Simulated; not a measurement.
Species: Es. Configuration: [Rn] 5f11 7s2. All-electron calculation, scalar-relativistic Kohn-Sham, revPBE, spin-polarised, spherical densities, finite nucleus; open shells are filled with parallel spins first (spin-orbit coupling, left out, can overturn this in heavy ions); Fermi nuclear charge, rms radius 5.85 fm (estimated from 0.836 A^(1/3) + 0.57 fm). Program: a radial shooting solver on a logarithmic mesh with Libxc functionals.

Local quantities along the radius. ELF = 1/(1 + alpha^2) is the electron localisation function; alpha = (tau - tau_W)/tau_unif compares the Pauli kinetic energy density with that of the uniform gas (summed over spins); s = |grad rho|/(2 (3 pi^2)^(1/3) rho^(4/3)) is the reduced gradient; r v_xc is r times the local exchange-correlation potential of spin up (hartree bohr); 4 pi r^2 rho is in e/bohr. tau is taken from the large components.

| r (bohr) | ELF | alpha | s | r v_xc | 4 pi r^2 rho |
|---|---|---|---|---|---|
| 0.001187 | 1.000 | 0.02206 | 0.8791 | -0.1997 | 40.09 |
| 0.001675 | 0.999 | 0.02835 | 0.7753 | -0.2364 | 58.59 |
| 0.002343 | 0.999 | 0.03882 | 0.7115 | -0.2818 | 81.52 |
| 0.003305 | 0.997 | 0.05886 | 0.6811 | -0.3362 | 108.0 |
| 0.004625 | 0.990 | 0.09969 | 0.6840 | -0.3932 | 131.7 |
| 0.006524 | 0.962 | 0.1989 | 0.7173 | -0.4478 | 145.8 |
| 0.00913 | 0.831 | 0.4506 | 0.7578 | -0.4878 | 143.4 |
| 0.01288 | 0.487 | 1.027 | 0.7104 | -0.5107 | 130.5 |
| 0.01802 | 0.339 | 1.398 | 0.4613 | -0.5490 | 131.1 |
| 0.02522 | 0.555 | 0.8955 | 0.2841 | -0.6925 | 163.3 |
| 0.03557 | 0.747 | 0.5826 | 0.3558 | -0.8485 | 197.9 |
| 0.04978 | 0.583 | 0.8462 | 0.4741 | -0.8968 | 180.9 |
| 0.07021 | 0.354 | 1.351 | 0.3020 | -0.9181 | 158.4 |
| 0.09825 | 0.643 | 0.7450 | 0.2260 | -1.169 | 190.7 |
| 0.1386 | 0.582 | 0.8469 | 0.4290 | -1.230 | 164.1 |
| 0.1939 | 0.344 | 1.380 | 0.2229 | -1.201 | 124.6 |
| 0.2736 | 0.706 | 0.6451 | 0.2661 | -1.519 | 143.2 |
| 0.3828 | 0.457 | 1.089 | 0.5446 | -1.347 | 80.82 |
| 0.54 | 0.445 | 1.117 | 0.2586 | -1.321 | 50.37 |
| 0.7556 | 0.607 | 0.8047 | 0.4049 | -1.455 | 41.74 |
| 1.066 | 0.439 | 1.130 | 0.4981 | -1.335 | 22.52 |
| 1.492 | 0.516 | 0.9689 | 0.6223 | -1.241 | 11.81 |
| 2.104 | 0.328 | 1.430 | 1.027 | -0.9715 | 4.174 |
| 2.944 | 0.140 | 2.477 | 1.165 | -0.7224 | 1.296 |
| 4.153 | 0.527 | 0.9482 | 1.253 | -0.7049 | 0.5783 |
| 5.811 | 0.900 | 0.3328 | 2.462 | -0.4958 | 0.1795 |
| 8.197 | 0.911 | 0.3131 | 6.258 | -0.4087 | 0.02283 |
| 11.47 | 0.515 | 0.9706 | 23.48 | -0.1982 | 0.0009284 |

On this mesh the ELF has minima near r = 0.018, 0.070, 0.19, 0.46, 1.1, 2.9 bohr, which separate the shells, and maxima near 0.036 (0.75), 0.12 (0.70), 0.27 (0.71), 0.64 (0.63), 1.5 (0.52), 6.9 (0.93).

The run behind this took 0.5 s on one thread of Arm Neoverse N1. The host was shared, so the time is rough.
